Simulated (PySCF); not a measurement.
Method: PySCF with TPSSh-D3(BJ)/def2-TZVP. All species are isolated molecules in the gas phase. One relaxed conformer stands for a flexible species; it need not be the lowest. Excitations are Tamm–Dancoff values on a coarser integration grid. The basis has no diffuse functions, so Rydberg states are missing or too high.

Reference species (SMILES): `[H]/[O+]=C/SC` (C–S–C–O torsion 0°) (charge +1, multiplicity 1).

```yaml
S1 oscillator strength: 0.003
HOMO: -13.45 eV
T1 excitation (TDA): 3.49 eV
HOMO–LUMO gap: 5.12 eV
```

Changed species: `[H]/[O+]=C/O[SiH3]` (O–C–O–Si torsion 0°) (X = siloxy, proton added; the reference has X = methylthio, proton added).

### Question
What does the change do to the S1 oscillator strength, HOMO, T1 excitation (TDA) and HOMO–LUMO gap?

### Answer
the S1 oscillator strength is nearly the same; the HOMO drops by 0.81 eV, to -14.26 eV; the T1 excitation (TDA) increases by 2.06 eV, to 5.55 eV; the HOMO–LUMO gap goes up by 1.26 eV, to 6.38 eV.
